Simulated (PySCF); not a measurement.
Isomers of C4H11NSi.

All values: wB97X-D/def2-SVPD (PySCF) at PBE0-D3(BJ)/def2-SVP geometries, gas phase, one conformer each. Core orbitals are frozen in the response; Δα² is half the sum of the squared differences of the principal polarisabilities.

Question: Rank by polarisability anisotropy Δα, lowest first.
A. `[CH3:1][NH:2][SiH2:3][CH:4]1[CH2:5][CH2:6]1` with C1–N2–Si3–C4 164°, N2–Si3–C4–C5 90°
B. `[CH3:1][NH:2][C@@H:3]1[CH2:4][CH2:5][SiH2:6]1` with C1–N2–C3–C4 178°, N2–C3–C4–C5 -83°, C3–C4–C5–Si6 -25°, C4–C5–Si6–C3 20°, N2–C3–Si6–C5 90°
C. SiH3(pyrrolidide) (`N1(CCCC1)[SiH3]`)
D. `[CH3:1][NH:2][Si@@H:3]1[CH2:4][C@H:5]1[CH3:6]` with C1–N2–Si3–C4 -69°
E. `[CH3:1][Si@H:2]1[CH2:3][CH2:4][CH2:5][NH:6]1` with C1–Si2–C3–C4 100°, Si2–C3–C4–C5 37°, C3–C4–C5–N6 -42°, C4–C5–N6–Si2 27°

Answer: B (2.04 Å³), E (2.38 Å³), C (2.78 Å³), A (3.76 Å³), D (4.22 Å³).

Question: Rank by HOMO energy, highest first.
A. `[CH3:1][C@H:2]1[CH2:3][CH2:4][SiH2:5][NH:6]1` with C1–C2–C3–C4 163°, C2–C3–C4–Si5 -37°, C3–C4–Si5–N6 19°, C4–Si5–N6–C2 3°
B. SiH3(pyrrolidide), `[H][Si]([H])([H])N1CCCC1`
C. `[CH3:1][NH:2][Si@@H:3]1[CH2:4][C@H:5]1[CH3:6]` with C1–N2–Si3–C4 -69°
D. `[NH2:1][SiH2:2][CH:3]1[CH2:4][CH2:5][CH2:6]1` with H–N1–Si2–C3 161° and -60°, N1–Si2–C3–C4 -163°, Si2–C3–C4–C5 100°, C3–C4–C5–C6 16°, C4–C5–C6–C3 -17°, Si2–C3–C6–C5 -99°

Answer: B (-8.00 eV), C (-8.24 eV), A (-8.40 eV), D (-9.14 eV).

Question: Rank by vertical ionisation energy (ΔSCF), lowest first.
A. `[CH3:1][NH:2][Si@@H:3]1[CH2:4][C@H:5]1[CH3:6]` with C1–N2–Si3–C4 -69°
B. `[CH3:1][NH:2][SiH2:3][CH:4]1[CH2:5][CH2:6]1` with C1–N2–Si3–C4 164°, N2–Si3–C4–C5 90°
C. `[CH3:1][C@H:2]1[CH2:3][CH2:4][SiH2:5][NH:6]1` with C1–C2–C3–C4 163°, C2–C3–C4–Si5 -37°, C3–C4–Si5–N6 19°, C4–Si5–N6–C2 3°
D. `[NH2:1][SiH2:2][CH:3]1[CH2:4][CH2:5][CH2:6]1` with H–N1–Si2–C3 161° and -60°, N1–Si2–C3–C4 -163°, Si2–C3–C4–C5 100°, C3–C4–C5–C6 16°, C4–C5–C6–C3 -17°, Si2–C3–C6–C5 -99°
E. `[CH3:1][N:2]1[CH2:3][CH2:4][CH2:5][SiH2:6]1` with C1–N2–C3–C4 -169°, N2–C3–C4–C5 -41°, C3–C4–C5–Si6 36°, C4–C5–Si6–N2 -19°

Answer: E (8.06 eV), A (8.40 eV), C (8.56 eV), B (8.72 eV), D (9.38 eV).

All values together:

```tsv
SMILES	μ (D)	HOMO (eV)	LUMO (eV)	α (Å³)	Δα (Å³)	ΔSCF removal energy (eV)
CN1CCC[SiH2]1	0.78	-7.97	2.25	12.03	2.36	8.06
[H][Si]([H])([H])N1CCCC1	1.39	-8.00	2.14	12.06	2.78	–
C[Si@H]1CCCN1	0.47	-8.30	2.30	11.82	2.38	8.47
C=CCN(C)[SiH3]	0.91	-8.31	1.97	12.56	1.93	8.37
CN[C@@H]1CC[SiH2]1	1.10	-8.19	2.10	12.29	2.04	8.38
CN[SiH2]C1CC1	1.06	-8.49	2.28	12.13	3.76	8.72
CN[Si@@H]1C[C@H]1C	1.30	-8.24	2.21	12.50	4.22	8.40
N[SiH2]C1CCC1	0.96	-9.14	2.06	11.90	2.17	9.38
C[C@H]1CC[SiH2]N1	0.97	-8.40	2.20	11.97	2.76	8.56
C[C@@H]1CCN[SiH2]1	0.96	-8.41	2.22	11.91	2.23	8.62
```

Conformers: `[CH3:1][N:2]1[CH2:3][CH2:4][CH2:5][SiH2:6]1` with C1–N2–C3–C4 -169°, N2–C3–C4–C5 -41°, C3–C4–C5–Si6 36°, C4–C5–Si6–N2 -19°; `[H][Si]([H])([H])N1CCCC1`; `[CH3:1][Si@H:2]1[CH2:3][CH2:4][CH2:5][NH:6]1` with C1–Si2–C3–C4 100°, Si2–C3–C4–C5 37°, C3–C4–C5–N6 -42°, C4–C5–N6–Si2 27°; `[CH2:1]=[CH:2][CH2:3][N:4]([CH3:5])[SiH3:6]` with C1–C2–C3–N4 12°, C2–C3–N4–C5 79°; `[CH3:1][NH:2][C@@H:3]1[CH2:4][CH2:5][SiH2:6]1` with C1–N2–C3–C4 178°, N2–C3–C4–C5 -83°, C3–C4–C5–Si6 -25°, C4–C5–Si6–C3 20°, N2–C3–Si6–C5 90°; `[CH3:1][NH:2][SiH2:3][CH:4]1[CH2:5][CH2:6]1` with C1–N2–Si3–C4 164°, N2–Si3–C4–C5 90°; `[CH3:1][NH:2][Si@@H:3]1[CH2:4][C@H:5]1[CH3:6]` with C1–N2–Si3–C4 -69°; `[NH2:1][SiH2:2][CH:3]1[CH2:4][CH2:5][CH2:6]1` with H–N1–Si2–C3 161° and -60°, N1–Si2–C3–C4 -163°, Si2–C3–C4–C5 100°, C3–C4–C5–C6 16°, C4–C5–C6–C3 -17°, Si2–C3–C6–C5 -99°; `[CH3:1][C@H:2]1[CH2:3][CH2:4][SiH2:5][NH:6]1` with C1–C2–C3–C4 163°, C2–C3–C4–Si5 -37°, C3–C4–Si5–N6 19°, C4–Si5–N6–C2 3°; `[CH3:1][C@@H:2]1[CH2:3][CH2:4][NH:5][SiH2:6]1` with C1–C2–C3–C4 -166°, C2–C3–C4–N5 42°, C3–C4–N5–Si6 -25°, C4–N5–Si6–C2 3°.

A dash marks a removal energy that wasn't run or isn't settled.

Question: By how much does the ΔSCF value exceed −ε(HOMO) over the species that have both?

Answer: By 0.06 to 0.25 eV, 0.17 eV on average, over 9 species.

Time and hardware: 10 timed runs behind this (TDDFT wB97X-D/def2-SVPD; inputs of 17 atoms) needed 39 s to 2.8 min of wall time each (median 96 s), on one thread of various AMD EPYC and Intel Xeon processors (where recorded). Some hosts were shared with other jobs.
